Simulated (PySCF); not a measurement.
**Structure and largest two-photon cross section among the few lowest singlets (linear parallel light, single beam, Lorentzian half width 0.1 eV, states within 0.08 eV summed)**

Method used: PySCF, TDDFT CAM-B3LYP/aug-cc-pVDZ excited states, vertical, gas phase. Geometry: PBE0-D3(BJ)/def2-SVP.

Each molecule in one low-energy conformer.

Problem. How does the largest two-photon cross section among the few lowest singlets (linear parallel light, single beam, Lorentzian half width 0.1 eV, states within 0.08 eV summed) change along this series?
- Fc1cccc2c1C=C2 (H replaced by F)
- COc1cccc2c1C=C2 (H replaced by OCH3)
- C#Cc1cccc2c1C=C2 (H replaced by ethynyl)

Solution. 
```csv
molecule,S1 (eV),f(S1),largest σ (GM),at photon λ (nm)
Fc1cccc2c1C=C2,3.01,0.001,4.9,427
COc1cccc2c1C=C2,2.89,0.003,4.8,441
C#Cc1cccc2c1C=C2,2.98,0.003,2.9,444
```
The largest two-photon cross section among the few lowest singlets (linear parallel light, single beam, Lorentzian half width 0.1 eV, states within 0.08 eV summed) is lowest for C#Cc1cccc2c1C=C2 and highest for Fc1cccc2c1C=C2.

Time and hardware: 3 timed runs behind this (inputs of 14 to 18 atoms) took 75 s to 2.2 min of wall time each, on one thread of Arm Neoverse V1 or Arm Neoverse V2. The hosts were shared with other jobs.
